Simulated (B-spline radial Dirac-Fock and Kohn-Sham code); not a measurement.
**Fm: non-radiative channels of the 3s vacancy**

System: atomic fermium, 1s2 2s2 2p6 3s2 3p6 3d10 4s2 4p6 4d10 4f14 5s2 5p6 5d10 5f10 6s2 6p6 6d2 7s2 (an excited configuration).

Input file task.json (cfg lists n, l and occupation; rrms is the nuclear radius in fm):

```json
{"items": [{
  "Z": 100,
  "q": 0,
  "cfg": [[1, 0, 2], [2, 0, 2], [2, 1, 6], [3, 0, 2], [3, 1, 6], [3, 2, 10], [4, 0, 2], [4, 1, 6], [4, 2, 10], [4, 3, 14], [5, 0, 2], [5, 1, 6], [5, 2, 10], [5, 3, 10], [6, 0, 2], [6, 1, 6], [6, 2, 2], [7, 0, 2]],
  "A": 257,
  "rrms": 5.8852,
  "do": ["binding", "quiet", "decay"],
  "holes": ["K", "L1", "L2", "L3", "M1", "M2", "M3", "M4", "M5", "N1", "N2", "N3", "N4", "N5", "N6", "N7"]
}]}
```

Launch: `python xray_run.py task.json out`

Level of theory: a relativistic independent-particle model: LDA orbitals of the hole state, radiative multipoles to third order, Auger rates from the Coulomb interaction with a continuum orbital, Dirac-Fock energies; a radial atomic solver. Kinetic energies are configuration averages from the vacuum level; the two-hole energies are estimated from single-hole states.

```
transition  kinetic energy (eV)  width (meV)  share (%)
   M1-M2O2                15.34          375        1.8
   M1-M2O3                113.1          410        2.0
   M1-M2O4                239.6          240        1.2
   M1-M2O5                254.6          301        1.5
   M1-M3N3                353.6          592        2.9
   M1-M4N1                431.5          556        2.7
   M1-M5N1                692.2          742        3.7
   M1-M3N5                731.9          539        2.7
   M1-M4N3               1011.7          240        1.2
   M1-M3N6               1142.7         4300       21.2
   M1-M3N7               1162.4         5080       25.0
   M1-M5N3               1272.7          268        1.3
   M1-M3O1               1300.4          233        1.1
   M1-M3O2               1384.7          248        1.2
   M1-M4N5               1390.7          209        1.0
   M1-M5N4               1583.0          246        1.2
   M1-M5N5               1652.8          321        1.6
   M1-M3O6               1764.6          291        1.4
   M1-M3O7               1767.1          333        1.6
   M1-M4N6               1805.5          210        1.0
   M1-M4N7               1821.8          206        1.0
   M1-M5N6               2063.2          266        1.3
   M1-M5N7               2083.9          378        1.9
   M1-N1N5               4197.0          214        1.1
```

Coster-Kronig rates are the weakest part of this model and often come out 1.5 to 2.5 times too large. The listed channels hold 83 % of the non-radiative rate. Summed by principal shells, of 20.3 eV in all: MMN 72.1 %, MMO 16.8 %, MNN 6.6 %, MNO 2.1 %, MMP 1.9 %, MNP 0.2 %.

Values without a named source are computed, but for edge energies of neutral atoms, which are taken from tables.
